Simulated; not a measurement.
Reactions of Cl2H4O4W, SMILES `[OH][W]([OH])([OH])([OH])([Cl])[Cl]`.

Isolated molecules relaxed with PBE0-D4/def2-TZVP; ΔE leaves out vibrations. CCSD(T)/CBS is the MP2 limit (def2-TZVPP, def2-QZVPP) plus CCSD(T) − MP2 in def2-TZVPP, frozen cores. This one scheme is used for every species. DFT in def2-TZVPP. def2 core potentials past Kr. For Hf, Nb, W outer-core shells are correlated without core-valence functions, which leaves a few kJ/mol of doubt a bond. Each species was taken in one conformer, which may not be the lowest.

```csv
reaction,revPBE-D4 (eV),CCSD(T)/CBS(def2) (eV)
`[OH][W]([OH])([OH])([OH])([Cl])[Cl]` + `FB1CN1` → `[OH][W]([OH])([OH])([F])([Cl])[Cl]` + `OB1CN1`,-0.16,-0.04
`[OH][W]([OH])([OH])([OH])([Cl])[Cl]` + `[O]=[W]([F])(=[S])[Cl]` → `[OH][W]([OH])([OH])([F])([Cl])[Cl]` + `[O]=[W]([OH])(=[S])[Cl]`,-0.05,-0.02
`[OH][W]([OH])([OH])([OH])([Cl])[Cl]` + `C=CC(=O)OC` → `C[O][W]([OH])([OH])([OH])([OH])[Cl]` + `C=CC(=O)Cl`,0.42,0.49
`[OH][W]([OH])([OH])([OH])([Cl])[Cl]` + `[O]=[Nb]([OH])([F])[Cl]` → `[OH][W]([OH])([OH])([OH])([F])[Cl]` + `[O]=[Nb]([OH])([Cl])[Cl]`,-0.12,-0.19
`[OH][W]([OH])([OH])([OH])([Cl])[Cl]` + `C[N](C)[Hf]([Cl])([N](C)C)[N](C)C` → `[OH][W]([OH])([OH])([Cl])([Cl])[Cl]` + `C[N](C)[Hf]([OH])([N](C)C)[N](C)C`,0.57,0.66
`[OH][W]([OH])([OH])([OH])([Cl])[Cl]` + `O=BCl` → `[OH][W]([OH])([OH])([Cl])([Cl])[Cl]` + `O=BO`,-0.28,-0.25
```

Largest T1 diagnostic: 0.022, for `[OH][W]([OH])([OH])([Cl])([Cl])[Cl]`.

Wall times of runs on species here: PBE0-D4/def2-TZVP vibrational analysis (15 runs), 11 s to 6.1 min each. They ran on 2 to 4 threads of various AMD EPYC, Arm Neoverse and Intel Xeon processors (where recorded), plus one NVIDIA H100 GPU for 6 of the runs. Some shared hosts and GPUs; development build.
